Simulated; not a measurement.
# Energy profile

The step: SiHCl₃ ([Cl][SiH]([Cl])[Cl]) + CH₄ → CH₃Cl₃Si ([CH3][Si]([Cl])([Cl])[Cl]) + H₂; bonds formed: Si1–C7, H2–H6; bonds broken: Si1–H2, H6–C7 (atoms numbered as in the saddle structure below).

Si1  (-0.602, 0.707, -0.032)
H2  (-1.504, -0.582, -0.437)
Cl3  (-1.003, 1.436, -1.907)
Cl4  (-1.827, 0.910, 1.600)
Cl5  (0.846, 2.126, 0.522)
H6  (-0.412, -0.876, -0.227)
C7  (0.890, -0.797, 0.086)
H8  (1.609, -0.391, -0.623)
H9  (0.796, -1.877, -0.101)
H10  (1.207, -0.656, 1.118)
(Å)

Electronic energies by CCSD(T) at an estimated basis limit (MP2 extrapolated from triple and quadruple zeta, plus CCSD(T) − MP2 in triple zeta), on PBE0-D4/def2-TZVP structures; CH5Cl3Si, singlet; no counterpoise correction. Basis: def2-TZVPP and def2-QZVPP; cores frozen in the correlated methods. Extrapolation: Hartree–Fock as exp(−7.88 √X), correlation as X^−2.97.

Q: Give the profile in eV, counted from the separated reactants. (Judge from chemistry; the value comes from the calculation.)

A: The calculation gives:
```csv
point,eV
"separated: SiHCl3 (linked as [Cl][SiH]([Cl])[Cl]; Si1, H2, Cl3, Cl4, Cl5; singlet) + CH4 (H6, C7, H8, H9, H10; singlet)",0.000
start structure,-0.055
saddle,3.278
end structure,0.058
"separated: CH3Cl3Si (linked as [CH3][Si]([Cl])([Cl])[Cl]; Si1, Cl3, Cl4, Cl5, C7, H8, H9, H10; singlet) + H2 (H2, H6; singlet)",0.084
```

No T1 diagnostic of these runs exceeds 0.010.

For scale, one of the runs: CCSD(T)/def2-TZVPP, 269 basis functions, launched by `dft run in.yaml --threads 8 --pin off --events-out ev --progress --plain --max-ram 19148MiB`. Time: 2.5 min of wall clock on 8 CPU threads of an Intel Xeon; the host was shared. Peak host memory: 6.3 GiB.
